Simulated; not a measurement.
Results of a calculation; reference values are marked as such.
Polarisability of the radium ion Ra5+, [Hg] 6p3, at imaginary frequency. Code: a radial shooting solver on a logarithmic mesh with Libxc functionals. Model: scalar-relativistic Kohn-Sham, LDA (Slater exchange, Perdew-Wang correlation), spin-polarised, spherical densities, finite nucleus; open shells are filled with parallel spins first (spin-orbit coupling, left out, can overturn this in heavy ions); Fermi nuclear charge, rms radius 5.7211 fm. Response by self-consistent Sternheimer equations with the Hartree and adiabatic LDA kernel, the relativistic mass of each level held fixed and spin-orbit coupling left out.

w (hartree),alpha1(iw) (bohr^3)
0.00266,6.372
0.0143,6.371
0.0360,6.365
0.0697,6.345
0.118,6.293
0.186,6.181
0.280,5.957
0.413,5.545
0.605,4.868
0.892,3.910
1.35,2.809
2.12,1.787
3.59,0.9691
6.94,0.3909
17.5,0.09565

Static values: alpha1 = 6.372 bohr^3 (0.9443 angstrom^3; uncoupled 10.53). C6 = 37.68, triple-dipole C9 = 167.7 atomic units. One-pole (London) frequency 4 C6 / (3 alpha1^2) = 1.237 hartree, against 2.303 for minus the highest occupied eigenvalue.

Run time: the run behind this needed 1.6 s on one thread (processor not recorded).
